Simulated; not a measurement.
Program: an electronic-structure code. Geometries: PBE0-D4/def2-TZVP. ΔE: electronic, gas phase. CCSD(T)/CBS is the MP2 limit (def2-TZVPP, def2-QZVPP) plus CCSD(T) − MP2 in def2-TZVPP, frozen cores. DFT in def2-TZVPP. Each species was taken in one conformer, which may not be the lowest.

Reaction (redistribution): `[F][AlH][CH2]S` + `CC(C)O[SiH3]` → `CC(C)[O][AlH][F]` + `[SiH3]CS`

`[F][AlH][CH2]S`:

Cartesian coordinates in Å:
```
F -1.832 -1.506 0.916
Al -0.411 -0.720 1.192
C 0.403 0.341 -0.230
S -0.563 0.328 -1.750
H 0.239 -0.864 2.621
H 1.410 -0.057 -0.401
H 0.524 1.362 0.150
H 0.231 1.115 -2.498
```

`CC(C)O[SiH3]`:

```xyz
15

C     0.325   -1.501   -1.085
C     0.362   -0.288   -0.181
C     0.868    0.949   -0.895
O    -0.959   -0.067    0.302
Si   -1.299    0.609    1.756
H    -0.044   -2.373   -0.542
H     1.322   -1.725   -1.470
H    -0.342   -1.315   -1.930
H     1.023   -0.504    0.672
H     0.883    1.812   -0.226
H     0.220    1.183   -1.743
H     1.883    0.790   -1.267
H    -0.554   -0.090    2.841
H    -0.928    2.052    1.811
H    -2.760    0.468    1.956
```

`CC(C)[O][AlH][F]`:

Cartesian coordinates in Å:
```
C -0.925 0.180 -1.019
C 0.011 0.570 0.109
C -0.739 0.948 1.368
O 0.900 -0.482 0.415
Al 1.839 -1.638 -0.340
F 1.945 -1.702 -1.985
H -0.364 -0.090 -1.918
H -1.595 1.005 -1.271
H -1.537 -0.677 -0.721
H 0.607 1.435 -0.216
H -1.397 1.801 1.186
H -0.041 1.212 2.164
H -1.349 0.108 1.711
H 2.644 -2.670 0.516
```

`[SiH3]CS`:

```xyz
9

Si    0.932   -0.321    0.442
C    -0.712   -0.330   -0.466
S    -1.191    1.341   -0.983
H     2.003    0.167   -0.462
H     1.274   -1.689    0.923
H     0.827    0.586    1.616
H    -0.612   -0.902   -1.392
H    -1.507   -0.797    0.119
H    -1.013    1.944    0.203
```

(1) Is it downhill or uphill in electronic energy at CCSD(T)/CBS, and by how much? (An estimate is asked.)

(2) What do these levels give: BLYP-D4, r2SCAN-D4, B97M-V, r2SCAN0-D4, B2PLYP, PBE-QIDH, LC-ωPBE, RPA@PBE/def2-TZVPP, SCS-MP2/def2-TZVPP, CCSD(T)/def2-TZVPP, MP2/CBS(def2), CCSD/CBS(def2)? (An estimate is asked.)

Largest T1 diagnostic among the species: 0.012.

## Answers

(1) The calculation gave: Downhill: ΔE = -52.5 kJ/mol.

(2) The program gave: BLYP-D4 -54.5, r2SCAN-D4 -55.0, B97M-V -51.4, r2SCAN0-D4 -53.7, B2PLYP -53.5, PBE-QIDH -53.2, LC-ωPBE -53.3, RPA@PBE/def2-TZVPP -51.4, SCS-MP2/def2-TZVPP -52.9, CCSD(T)/def2-TZVPP -53.9, MP2/CBS(def2) -53.3, CCSD/CBS(def2) -51.6 kJ/mol.

At CCSD(T), def2-SVP lies −12.3 kJ/mol from the extrapolated value and def2-TZVPP −1.4 kJ/mol. In def2-TZVPP, CCSD(T) changes the Hartree–Fock value by −7.5 kJ/mol (the triples alone add −0.9 kJ/mol) and MP2 changes it by −8.3 kJ/mol.

Wall times of runs on species here (8 to 15 atoms): BLYP-D4/def2-TZVPP single point (4 runs), 2.3 to 2.9 s each on 2 to 4 threads, plus one NVIDIA H100 GPU for one of the runs; PBE0-D4/def2-TZVPP single point (4 runs), 3.3 to 3.9 s each on 2 to 4 threads, plus one NVIDIA H100 GPU for one of the runs; MP2/def2-QZVPP single point (4 runs), 6.5 to 41 s each on 2 to 4 threads, plus one NVIDIA H100 GPU for one of the runs; PBE0-D4/def2-TZVP vibrational analysis (4 runs), 99 s to 4.1 min each on 2 to 4 threads, plus one NVIDIA H100 GPU for one of the runs. They ran on various AMD EPYC and Arm Neoverse processors. The hosts and some GPUs were shared, so the times are rough. The program was a development build.
